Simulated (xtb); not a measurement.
xtb input:

```bash
xtb mol.xyz --gfn 2 --sp --chrg 0 --uhf 0
```
mol.xyz:
```
3

Ti    -0.06250553    -0.34995921    -0.15182726
O      1.12299645     0.66889612    -0.65082988
O     -0.95110625     0.29349171     1.06835486
```

**Question.** Which total energy does the run end on?

**Answer.** -9.64760 Eh (GFN2-xTB).
